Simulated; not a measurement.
Program: an electronic-structure code. Geometries: PBE0-D4/def2-TZVP. ΔE: electronic, gas phase. CCSD(T)/CBS adds triple-zeta CCSD(T) − MP2 to the extrapolated MP2 energy (def2 sets, frozen cores). Functionals use def2-TZVPP. B3LYP here is the variant with VWN-RPA as its local correlation; programs differ in this. Each species was taken in one conformer, which may not be the lowest.

Consider the ligand exchange at a B–C bond: `C=C=C([SiH3])BF` + `FCS` → `FBSCF` + `C=C=C[SiH3]`.

```tsv
level	ΔE (kcal/mol)
B3LYP-D4	-8.2
ωB97M-V	-8.1
PBE0	-8.9
CCSD/CBS(def2)	-8.2
```

(1) What does CCSD(T)/CBS give? (Estimate.)

Largest T1 diagnostic among the species: 0.014.

## Answers

(1) The calculation gave: -8.4 kcal/mol. The listed levels differ from it by 0.2, 0.3, -0.5, 0.2 kcal/mol.

In def2-TZVPP, CCSD(T) changes the Hartree–Fock value by −1.3 kcal/mol (the triples alone add −0.2 kcal/mol) and MP2 changes it by −1.0 kcal/mol.

CCSD(T)/CBS has its own doubt, a few kJ/mol and more with outer-core shells, so smaller differences from it don't rank the levels.

Wall-clock times of runs on species here (6 to 12 atoms): PBE0-D4/def2-TZVPP single point (4 runs), 1.4 to 3.8 s each on 2 to 4 threads; PBE0-D4/def2-TZVP vibrational analysis (3 runs), 38 s to 2.7 min each on 2 threads. They ran on Arm Neoverse V1 or Arm Neoverse V2. The hosts were shared, and the program was a development build.
